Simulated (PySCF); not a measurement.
Compound: In(THT)H3, C₄H₁₁InS.
SMILES: `[H][In]([H])([H])<-[S]1CCCC1`

The closed-shell ground state was solved at several levels (PySCF, density fitting, gas phase). Geometry: PBE0-D3(BJ)/def2-SVP, one conformer, isolated molecule. Atoms past krypton carry effective core potentials; spin–orbit coupling is left out.

```tsv
level	basis functions	total energy (Eh)	HOMO (eV)	LUMO (eV)	gap (eV)	dipole (D)
PBE0/pcSseg-1 (def2-TZVP on In)	197	-746.9733	-7.36	-0.20	7.16	4.62
CAM-B3LYP/def2-SVPD	227	-747.0023	-8.69	0.53	9.22	4.63
```

Estimate the row for KT2/pcSseg-1 (def2-TZVP on In), a basis of 197 functions; the other rows only guide the guess.

Total energy -754.3585 Eh, HOMO -6.25 eV, LUMO -1.03 eV, gap 5.22 eV, dipole 4.63 D.

Over all these levels, which gives the widest orbital gap and which the narrowest?

CAM-B3LYP/def2-SVPD (range-separated hybrid) has the widest, 9.22 eV, and KT2/pcSseg-1 (def2-TZVP on In) (GGA) the narrowest, 5.22 eV. Functional and basis both differ between the two, so the spread mixes both effects.

How far do the dipole and the HOMO energy spread over the levels?

The dipole runs from 4.62 to 4.63 D (mean 4.63 D) and the HOMO from -8.69 to -6.25 eV.

Wall-clock times with 17 atoms in the input: PBE0/pcSseg-1 In:def2-TZVP NMR shielding, 54 s; KT2/pcSseg-1 In:def2-TZVP NMR shielding, 55 s; TDDFT CAM-B3LYP/def2-SVPD, 1.9 min. They ran on one thread of Arm Neoverse V1. This isn't a like-for-like benchmark. The hosts were shared with other jobs, which can slow a run.
